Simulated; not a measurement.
Reactions of CH$_{3}$FIIn (`[CH3][In]([F])[I]`).

Calculated with an electronic-structure code (gas phase, PBE0-D4/def2-TZVP geometries, no zero-point term in ΔE). CCSD(T)/CBS is the MP2 limit (def2-TZVPP, def2-QZVPP) plus CCSD(T) − MP2 in def2-TZVPP, frozen cores. This one scheme is used for every species, atoms too. No spin–orbit coupling; open shells (•) take unrestricted orbitals. Spin–orbit coupling would lower the free atoms: a little for C, F; strongly for I, In. def2 core potentials past Kr. For I, In, Se, Te outer-core shells are correlated without core-valence functions, so the limit isn't a true one: a few kJ/mol of doubt a bond, and 10 to 20 or more in all where bonds break to atoms. Scalar relativity is left out up to krypton. One conformer a species, not always the lowest.

| reaction | CCSD(T)/def2-SVP (kJ/mol) | CCSD(T)/CBS(def2) (kJ/mol) |
| --- | --- | --- |
| `[CH3][In]([F])[I]` + `O[SiH3]` → `[CH3][In]([F])[O][SiH3]` + HI | 91 | 100 |
| `[CH3][In]([F])[I]` + H₂Se → `[CH3][In]([F])[SeH]` + HI | 37 | 35 |
| `[CH3][In]([F])[I]` + `CC(=N)Cl` → `C/N=C(/C)Cl` + `[F][InH][I]` | 41 | 58 |
| `[CH3][In]([F])[I]` + H₂ → `[F][InH][I]` + CH₄ | -44 | -28 |
| `[CH3][In]([F])[I]` + H–F → `[F][In]([F])[I]` + CH₄ | -69 | -48 |
| `[CH3][In]([F])[I]` → C• + F• + 3 H• + I• + In• | 2061 | 2217 |
| `[CH3][In]([F])[I]` + HCl → `[CH3][In]([F])[Cl]` + HI | 28 | 33 |
| `[CH3][In]([F])[I]` + HCl → `[CH3][In]([Cl])[I]` + H–F | -49 | -58 |
| `[CH3][In]([F])[I]` + H₂Te → `[CH3][In]([F])[TeH]` + HI | 20 | 19 |
| `[CH3][In]([F])[I]` + H₂O → `[CH3][In]([OH])[F]` + HI | 120 | 125 |

Largest T1 diagnostic: 0.016, for `[CH3][In]([OH])[F]`.

Wall-clock times of runs on species here (2 to 11 atoms): PBE0-D4/def2-TZVPP single point (20 runs), 0.05 to 9.5 s each on 2 to 4 threads; PBE0-D4/def2-TZVP vibrational analysis (20 runs), 0.15 s to 3.1 min each on 2 to 4 threads, plus one NVIDIA H100 GPU for one of the runs. They ran on various AMD EPYC, Arm Neoverse and Intel Xeon processors (where recorded). Some hosts and some GPUs were shared, so the times are rough. The program was a development build.
